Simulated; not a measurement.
Input:

```yaml
crystal:
  periodic: [false, false, false]
  atoms:
    - { symbol: Ti, position_ang: [0.0, 0.0, 0.0] }
    - { symbol: F, position_ang: [0.0, 0.0, 2.18] }
    - { symbol: Cl, position_ang: [2.2349, 0.0, -0.7892] }
    - { symbol: O, position_ang: [-0.9043, 1.5667, -0.6394] }
    - { symbol: H, position_ang: [-1.8621, 1.336, -0.8617] }
    - { symbol: Cl, position_ang: [-1.1163, -1.9339, -0.7892] }
    - { symbol: "N", position_ang: [1.2317, -1.8705, 0.7442] }
    - { symbol: H, position_ang: [0.7926, -2.8351, 0.7273] }
    - { symbol: H, position_ang: [2.2241, -1.746, 1.0953] }
    - { symbol: H, position_ang: [0.7126, -1.0821, 1.8836] }
basis:
  gaussian: { orbitals: def2-SVP }
hamiltonian:
  xc: pbe0
relax:
  f_tol: 0.15
  max_steps: 25
  restrain:
    - { distance: [0, 6], at: 3.26, k: 30.0 }
    - { distance: [9, 1], at: 2.12, k: 30.0 }
    - { distance: [0, 1], at: 1.83, k: 30.0 }
    - { distance: [9, 6], at: 1.06, k: 30.0 }
```

Launched with:

```bash
$ dft run input.yaml --threads 4 --pin off --max-ram 5120MiB --backend cpu --events-out ev --progress --plain --runs-dir out
```

Hardware: 4 threads of Intel(R) Xeon(R) 6975P-C (Granite Rapids) (shared host).

**Question.** Roughly how long does this run take, and how much memory?

**Answer.** 16 s, with a peak of 0.39 GiB, for 8 ionic steps.
